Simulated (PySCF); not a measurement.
Isomers of C7H12. Computed with TDDFT PBE0/def2-SVPD, vertical, gas phase, core orbitals frozen in the response (PySCF 2.14.0, density-fitted response routines). Geometries: GFN2-xTB; one conformer of each isolated species. Triplets are in the Tamm–Dancoff approximation. 'Strongest' means the level of largest summed f among the lowest 6 singlets; it needn't be the same kind of state in each.

Question: Rank by computed LUMO energy, lowest first.
A. `C(/C(C)=C/C)C=C`
B. `C[C@@H]1[C@H]2CCC[C@@H]12`
C. `CCC1=C(C)CC1`
D. `C=C1C[C@@]1(C)CC`
E. `C=C(C)C(=C)CC`

Answer: E (-0.78 eV), A (0.05 eV), D (0.32 eV), C (0.68 eV), B (0.88 eV).

```csv
SMILES,LUMO (eV),gap (eV),α (au),strongest (eV),S1 (eV),T1 (eV),S1 mainly
C=C(C)C(=C)CC,-0.78,5.89,86.9,5.62,5.62,3.23,H→L (96%)
C=CC/C(C)=C/C,0.05,6.79,87.4,6.79,5.89,4.23,H→L (92%)
C=C1C[C@@]1(C)CC,0.32,7.71,84.1,7.34,6.33,4.46,H-1→L (95%)
CCC1=C(C)CC1,0.68,7.14,83.2,7.08,6.10,4.34,H→L (78%)
C[C@@H]1[C@H]2CCC[C@@H]12,0.88,8.39,77.3,7.84,7.28,7.18,H→L (96%)
```

H and L stand for HOMO and LUMO.

- `C=C(C)C(=C)CC`: Löwdin shares by element: HOMO carbon 83% or more (atoms not listed hold the other 17%); LUMO carbon 76% or more (atoms not listed hold the other 24%).
- `C=CC/C(C)=C/C`: Löwdin shares by element: HOMO carbon 77% or more (atoms not listed hold the other 23%); LUMO carbon 66% or more (atoms not listed hold the other 34%).
- `C=C1C[C@@]1(C)CC`: Löwdin shares by element: HOMO carbon 80% or more (atoms not listed hold the other 20%); LUMO carbon 65% or more, hydrogen 6% or more (atoms not listed hold the other 29%).
- `CCC1=C(C)CC1`: Löwdin shares by element: HOMO carbon 73% or more (atoms not listed hold the other 27%); LUMO carbon 44% or more (atoms not listed hold the other 56%).
- `C[C@@H]1[C@H]2CCC[C@@H]12`: Löwdin shares by element: HOMO (one of a set within 0.03 eV) carbon 69% or more (atoms not listed hold the other 31%); LUMO carbon 36% or more (atoms not listed hold the other 64%).

Timing: 5 timed runs behind this (TDDFT PBE0/def2-SVPD; inputs of 19 atoms) took 32 to 93 s of wall time each (median 46 s), on one thread of Arm Neoverse V1 or Arm Neoverse V2 (where recorded). Some hosts were shared, so the times are rough.
